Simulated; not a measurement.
The same hydrogenolysis along the group B, Al, Ga, In.

Isolated molecules relaxed with PBE0-D4/def2-TZVP; ΔE leaves out vibrations. CCSD(T)/CBS adds triple-zeta CCSD(T) − MP2 to the extrapolated MP2 energy (def2 sets, frozen cores). Small cases extrapolate CCSD(T) itself. Functionals use def2-TZVPP. def2 core potentials past Kr. For Ga, In outer-core shells are correlated without core-valence functions, which leaves a few kJ/mol of doubt a bond. Scalar relativity is left out up to krypton. One conformer a species, not always the lowest.

```tsv
reaction	CCSD(T)/CBS(def2) (kJ/mol)
`CB(N)O` + H₂ → `NBO` + CH₄	-25
`[CH3][Al]([NH2])[OH]` + H₂ → `[NH2][AlH][OH]` + CH₄	-24
`[CH3][Ga]([NH2])[OH]` + H₂ → `[NH2][GaH][OH]` + CH₄	?
`[CH3][In]([NH2])[OH]` + H₂ → `[NH2][InH][OH]` + CH₄	-38
```

Problem. Fill in the missing values. (Best estimate.)

Solution. The program gave: `[CH3][Ga]([NH2])[OH]` + H₂ → `[NH2][GaH][OH]` + CH₄: -27.0 kJ/mol.

Largest T1 diagnostic: 0.016, for `[NH2][InH][OH]`.

Extrapolated directly: `CB(N)O` + H₂ → `NBO` + CH₄.

Wall times of runs on species here: PBE0-D4/def2-TZVP vibrational analysis (10 runs), 0.15 s to 2.7 min each. They ran on 2 to 4 threads of various AMD EPYC, Arm Neoverse and Intel Xeon processors (where recorded). Some shared hosts; development build.
